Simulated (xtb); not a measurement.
xtb input:

```bash
xtb mol.xyz --gfn 1 --sp --chrg -1 --uhf 0
```
mol.xyz:
```
5

B     -0.91474652    -0.10148148    -0.02466265
N      0.52235394    -0.06411667     0.01039311
H     -1.26973164     1.09815991     0.00322334
H      1.12003754     0.76684294     0.04962353
H      1.06694913    -0.90877879    -0.00228534
```

**Question.** What final total energy does it print?

**Answer.** -6.32110 Eh (GFN1-xTB).
